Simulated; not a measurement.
Reactions of C2H6BN (`BC=NC`).

Computed with an electronic-structure code on PBE0-D4/def2-TZVP structures; ΔE is electronic, products minus reactants. CCSD(T)/CBS is the MP2 limit (def2-TZVPP, def2-QZVPP) plus CCSD(T) − MP2 in def2-TZVPP, frozen cores. This one scheme is used for every species. Double bonds are as drawn, so ΔE can hold a change between cis and trans. Functionals use def2-TZVPP. For Ge outer-core shells are correlated without core-valence functions, which leaves a few kJ/mol of doubt a bond. Scalar relativity is left out up to krypton. Each species was taken in one conformer, which may not be the lowest.

```
                                                              reaction  PBE0-D4 (kJ/mol)  ωB97M-V (kJ/mol)  CCSD(T)/CBS(def2) (kJ/mol)
                         `B/C=N/C` + `N[SiH3]` → `C/N=C/N[SiH3]` + BH₃                -1                 2                           7
`B/C=N/C` + `[CH3][Al]([CH3])[NH2]` → `B[NH][Al]([CH3])[CH3]` + `C=NC`              -128              -129                        -126
                                     `B/C=N/C` + H₂S → `C/N=C/S` + BH₃                34                38                          39
               `B/C=N/C` + `[CH3][GeH3]` → `[BH2][GeH2][CH3]` + `C=NC`                21                24                          19
                   `B/C=N/C` + `FC([SiH3])S` → `BSC(F)[SiH3]` + `C=NC`               -92               -88                         -90
        `B/C=N/C` + `[OH][Al]([OH])[F]` → `B[O][Al]([OH])[F]` + `C=NC`              -131              -134                        -132
                               `B/C=N/C` + `CBNC` → `BN(C)BC` + `C=NC`               -93               -97                         -97
                           `B/C=N/C` + `CC(F)Cl` → `BCC(F)Cl` + `C=NC`                 5                 3                           5
```

Largest T1 diagnostic: 0.014, for `BSC(F)[SiH3]`.

Wall-clock times of runs on species here (3 to 14 atoms): PBE0-D4/def2-TZVPP single point (19 runs), 0.25 to 3.6 s each; B97M-V/def2-TZVPP single point (15 runs), 0.55 to 12 s each; wB97M-V/def2-TZVPP single point (19 runs), 0.7 to 16 s each; MP2/def2-QZVPP single point (16 runs), 11 to 32 s each; CCSD(T)/def2-TZVPP single point (19 runs), 0.3 s to 4 min each; PBE0-D4/def2-TZVP vibrational analysis (15 runs), 2.9 s to 3.1 min each. They ran on 2 to 4 threads of various Arm Neoverse and Intel Xeon processors (where recorded). Some hosts were shared, so the times are rough. The program was a development build.
